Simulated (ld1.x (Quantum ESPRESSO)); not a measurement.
Pseudopotential generation for hafnium (Hf): ultrasoft, LDA (PZ), scalar-relativistic.

The input file (ld1.x (Quantum ESPRESSO) 7.5):

```
&input
   title='Hf', zed=72., rel=1, dft='PZ', iswitch=3,
   config='[Xe] 4f14 5d2 6s0.5 6p0',
   nld=3, rlderiv=3.35, eminld=-5.0, emaxld=5.0, deld=0.02
 /
 &inputp
   pseudotype=3, tm=.true., lloc=-2, rcloc=1.85,
   nlcc=.false.,
   which_augfun='PSQ', rmatch_augfun_nc=.true.,
   file_pseudopw='Hf.UPF', file_wfcaegen='ae.wfc', file_wfcncgen='nc.wfc', file_beta='beta', file_chi='chi', file_wfcusgen='us.wfc'
 /
6
6S  1  0   0.50   0.00  2.80  3.10  0.0
6S  1  0   0.00   0.15  2.80  3.10  0.0
5P  2  1   6.00   0.00  1.90  2.45  0.0
6P  3  1   0.00   0.00  1.90  2.45  0.0
5D  3  2   2.00   0.00  2.60  2.85  0.0
5D  3  2   0.00  -0.40  2.60  2.85  0.0
 &test
   configts(1)='5p6 5d2 6s0.5 6p0'
 /
```

Command:

```bash
ld1.x < Hf.in > Hf.out
```

Output (shortened: banner, matrices, multipoles, cross overlaps and the repeated all-electron block are left out):

```
Program LD1 v.7.5
     --------------------------- All-electron run ----------------------------

     Hf
     scalar relativistic calculation

     atomic number is 72.00
     dft =PZ   lsd =0 sic =0 latt =0  beta=0.20 tr2=1.0E-14
     Exchange-correlation= PZ
                           (   1   1   0   0   0   0   0)
     mesh =1271 r(mesh) =  99.31870 a.u. xmin = -7.00 dx = 0.01250
     1 Ry =  13.60569312 eV, c = 137.03599908

     n l     nl                  e(Ry)          e(Ha)          e(eV)
     1 0     1S 1( 2.00)     -4795.2933     -2397.6466    -65243.2890
     2 0     2S 1( 2.00)      -820.8409      -410.4205    -11168.1096
     2 1     2P 1( 6.00)      -721.1186      -360.5593     -9811.3185
     3 0     3S 1( 2.00)      -187.6149       -93.8075     -2552.6309
     3 1     3P 1( 6.00)      -157.8284       -78.9142     -2147.3646
     4 0     4S 1( 2.00)       -38.3950       -19.1975      -522.3908
     4 1     4P 1( 6.00)       -28.6184       -14.3092      -389.3732
     3 2     3D 1(10.00)      -122.5137       -61.2569     -1666.8843
     5 0     5S 1( 2.00)        -5.7453        -2.8726       -78.1682
     5 1     5P 1( 6.00)        -3.4321        -1.7160       -46.6958
     4 2     4D 1(10.00)       -15.9846        -7.9923      -217.4810
     4 3     4F 1(14.00)        -2.0609        -1.0305       -28.0406
     5 2     5D 1( 2.00)        -0.9671        -0.4836       -13.1584
     6 0     6S 1( 0.50)        -1.0653        -0.5327       -14.4946
     6 1     6P 1( 0.00)        -0.6835        -0.3418        -9.2999

     final scf error:  7.5E-15 reached in  34 iterations

     Etot =  -30137.334083 Ry,  -15068.667042 Ha, -410039.319080 eV

     Ekin =   33017.358237 Ry,   16508.679118 Ha,  449224.043901 eV
     Encl =  -74312.639860 Ry,  -37156.319930 Ha,-1011074.973090 eV
     Eh   =   11754.550151 Ry,    5877.275076 Ha,  159928.802154 eV
     Exc  =    -596.602611 Ry,    -298.301306 Ha,   -8117.192046 eV

     normalization and overlap integrals

     s(1S/1S) =  1.000000  <r> =   0.0190  <r2> =    0.0005  r(max) =   0.0120
     s(2S/2S) =  1.000000  <r> =   0.0804  <r2> =    0.0076  r(max) =   0.0679
     s(2P/2P) =  1.000000  <r> =   0.0717  <r2> =    0.0063  r(max) =   0.0556
     s(3S/3S) =  1.000000  <r> =   0.2088  <r2> =    0.0499  r(max) =   0.1917
     s(3P/3P) =  1.000000  <r> =   0.2087  <r2> =    0.0505  r(max) =   0.1893
     s(4S/4S) =  1.000000  <r> =   0.4685  <r2> =    0.2479  r(max) =   0.4375
     s(4P/4P) =  1.000000  <r> =   0.4979  <r2> =    0.2822  r(max) =   0.4599
     s(3D/3D) =  1.000000  <r> =   0.1890  <r2> =    0.0419  r(max) =   0.1550
     s(5S/5S) =  1.000000  <r> =   1.1342  <r2> =    1.4484  r(max) =   1.0109
     s(5P/5P) =  1.000000  <r> =   1.3405  <r2> =    2.0435  r(max) =   1.1599
     s(4D/4D) =  1.000000  <r> =   0.5354  <r2> =    0.3327  r(max) =   0.4716
     s(4F/4F) =  1.000000  <r> =   0.6767  <r2> =    0.5935  r(max) =   0.4542
     s(5D/5D) =  1.000000  <r> =   2.1848  <r2> =    5.6726  r(max) =   1.6667
     s(6S/6S) =  1.000000  <r> =   3.0676  <r2> =   10.5567  r(max) =   2.7138
     s(6P/6P) =  1.000000  <r> =   3.8943  <r2> =   17.0382  r(max) =   3.4412

     ------------------------ End of All-electron run ------------------------

     --------------------- Generating US pseudopotential ---------------------

      Generating local potential from pseudized AE potential:
      Matching radius rcloc =   1.8500
      Enforcing V''(0)=0 (lloc=-2)

      Local pseudo, rcloc= 1.865 Estimated cut-off energy=     9.13 Ry
      Wfc-us  6S rcutus= 3.075  Estimated cut-off energy=     4.96 Ry
      Wfc-us  6S rcutus= 3.075  Estimated cut-off energy=     7.77 Ry
      Wfc-us  5P rcutus= 2.456  Estimated cut-off energy=    14.53 Ry
      Wfc-us  6P rcutus= 2.456  Estimated cut-off energy=    27.44 Ry
      Wfc-us  5D rcutus= 2.853  Estimated cut-off energy=    14.36 Ry
      Wfc-us  5D rcutus= 2.853  Estimated cut-off energy=    20.80 Ry

     Q pseudized with Bessel functions
     Expected ecutrho=      92.2415 due to l1=  1   l2=  2

     ------------------- End of pseudopotential generation -------------------

     Computing logarithmic derivative in   3.33544
     Computing logarithmic derivative in   3.33544
     Computing the partial wave expansion
     R is outside the sphere for l=    0 j= 0.00
     R is outside the sphere for l=    0 j= 0.00
     R is outside the sphere for l=    1 j= 0.00
     R is outside the sphere for l=    1 j= 0.00
     R is outside the sphere for l=    2 j= 0.00
     R is outside the sphere for l=    2 j= 0.00

     ---------------------- Testing the pseudopotential ----------------------

     Hf
     scalar relativistic calculation

     atomic number is 72.00   valence charge is 10.00
     dft =PZ   lsd =0 sic =0 latt =0  beta=0.20 tr2=1.0E-14
     mesh =1271 r(mesh) =  99.31870 xmin = -7.00 dx = 0.01250

     n l     nl             e AE (Ry)        e PS (Ry)    De AE-PS (Ry)
     2 1     5P   1( 6.00)       -3.43208       -3.43208       -0.00000
     3 2     5D   1( 2.00)       -0.96712       -0.96712        0.00000
     1 0     6S   1( 0.50)       -1.06533       -1.06533        0.00000
     3 1     6P   1( 0.00)       -0.68353       -0.68353       -0.00000

     eps = 1.2E-15  iter =  3

     Etot =  -30137.334083 Ry,  -15068.667042 Ha, -410039.319080 eV
     Etotps =   -62.045140 Ry,     -31.022570 Ha,    -844.167131 eV

     Ekin =      12.764618 Ry,       6.382309 Ha,     173.671471 eV
     Encl =    -112.984154 Ry,     -56.492077 Ha,   -1537.227723 eV
     Ehrt =      41.367767 Ry,      20.683883 Ha,     562.837138 eV
     Ecxc =      -7.715377 Ry,      -3.857688 Ha,    -104.973049 eV
     Epseu=       4.522006 Ry,       2.261003 Ha,      61.525032 eV

     ---------------------- End of pseudopotential test ----------------------
```

Generation and configuration tests took about 2.4 s on one core of a shared server CPU.

Transferability test of the new file with ld1.x, input:

```
&input
   title='Hf', zed=72., rel=1, dft='PZ', iswitch=2,
   config='[Xe] 4f14 5d2 6s0.5 6p0'
 /
 &test
   file_pseudo='Hf.UPF', nconf=10,
   configts(1)='5p6 5d2 6s0.5 6p0',
   configts(2)='5p6 5d2 6s2 6p0',
   configts(3)='5p6 5d2 6s1 6p0',
   configts(4)='5p6 5d2 6s0 6p0',
   configts(5)='5p6 5d2 6s1.5 6p0',
   configts(6)='5p6 5d1 6s2 6p1',
   configts(7)='5p6 5d2 6s0 6p2',
   configts(8)='5p6 5d2.5 6s1.5 6p0',
   configts(9)='5p6 5d2 6s0.5 6p0', lsdts(9)=1,
   configts(10)='5p6 5d2 6s2 6p0', lsdts(10)=1
 /
```

```bash
ld1.x < Hf.test.in > Hf.test.out
```

Pseudopotential blocks of its output, shortened (energy terms left out):

```
     ---------------------- Testing the pseudopotential ----------------------

     n l     nl             e AE (Ry)        e PS (Ry)    De AE-PS (Ry)
     2 1     5P   1( 6.00)       -3.43208       -3.43208       -0.00000
     3 2     5D   1( 2.00)       -0.96712       -0.96712        0.00000
     1 0     6S   1( 0.50)       -1.06533       -1.06533        0.00000
     3 1     6P   1( 0.00)       -0.68353       -0.68353       -0.00000

     eps = 1.2E-15  iter =  3

     Etot =  -30137.334083 Ry,  -15068.667042 Ha, -410039.319081 eV
     Etotps =   -62.045140 Ry,     -31.022570 Ha,    -844.167131 eV

     ---------------------- End of pseudopotential test ----------------------

          ---------------------- Testing the pseudopotential ----------------------

     n l     nl             e AE (Ry)        e PS (Ry)    De AE-PS (Ry)
     2 1     5P   1( 6.00)       -2.62460       -2.62675        0.00215
     3 2     5D   1( 2.00)       -0.21114       -0.21217        0.00103
     1 0     6S   1( 2.00)       -0.38723       -0.38741        0.00018
     3 1     6P   1( 0.00)       -0.10797       -0.10765       -0.00032

     eps = 3.8E-15  iter = 12

     Etot =  -30138.409397 Ry,  -15069.204699 Ha, -410053.949474 eV
     Etotps =   -63.121074 Ry,     -31.560537 Ha,    -858.805959 eV
     dEtot_ae =      -1.075314 Ry
     dEtot_ps =      -1.075934 Ry,   Delta E=       0.000620 Ry

     ---------------------- End of pseudopotential test ----------------------

          ---------------------- Testing the pseudopotential ----------------------

     n l     nl             e AE (Ry)        e PS (Ry)    De AE-PS (Ry)
     2 1     5P   1( 6.00)       -3.14122       -3.14214        0.00092
     3 2     5D   1( 2.00)       -0.69706       -0.69757        0.00051
     1 0     6S   1( 1.00)       -0.82771       -0.82789        0.00018
     3 1     6P   1( 0.00)       -0.47939       -0.47923       -0.00016

     eps = 4.6E-17  iter =  9

     Etot =  -30137.806834 Ry,  -15068.903417 Ha, -410045.751188 eV
     Etotps =   -62.518106 Ry,     -31.259053 Ha,    -850.602159 eV
     dEtot_ae =      -0.472751 Ry
     dEtot_ps =      -0.472966 Ry,   Delta E=       0.000215 Ry

     ---------------------- End of pseudopotential test ----------------------

          ---------------------- Testing the pseudopotential ----------------------

     n l     nl             e AE (Ry)        e PS (Ry)    De AE-PS (Ry)
     2 1     5P   1( 6.00)       -3.74035       -3.73879       -0.00155
     3 2     5D   1( 2.00)       -1.25073       -1.24977       -0.00095
     1 0     6S   1( 0.00)       -1.30828       -1.30785       -0.00043
     3 1     6P   1( 0.00)       -0.89133       -0.89165        0.00032

     eps = 1.3E-15  iter =  7

     Etot =  -30136.740928 Ry,  -15068.370464 Ha, -410031.248794 eV
     Etotps =   -61.451892 Ry,     -30.725946 Ha,    -836.095586 eV
     dEtot_ae =       0.593155 Ry
     dEtot_ps =       0.593248 Ry,   Delta E=      -0.000093 Ry

     ---------------------- End of pseudopotential test ----------------------

          ---------------------- Testing the pseudopotential ----------------------

     n l     nl             e AE (Ry)        e PS (Ry)    De AE-PS (Ry)
     2 1     5P   1( 6.00)       -2.87078       -2.87234        0.00157
     3 2     5D   1( 2.00)       -0.44386       -0.44469        0.00083
     1 0     6S   1( 1.50)       -0.60041       -0.60064        0.00023
     3 1     6P   1( 0.00)       -0.28578       -0.28554       -0.00024

     eps = 7.5E-15  iter = 14

     Etot =  -30138.163246 Ry,  -15069.081623 Ha, -410050.600421 eV
     Etotps =   -62.874732 Ry,     -31.437366 Ha,    -855.454304 eV
     dEtot_ae =      -0.829163 Ry
     dEtot_ps =      -0.829592 Ry,   Delta E=       0.000429 Ry

     ---------------------- End of pseudopotential test ----------------------
```

The test run then stopped with an error in chargeps: “negative rho”.
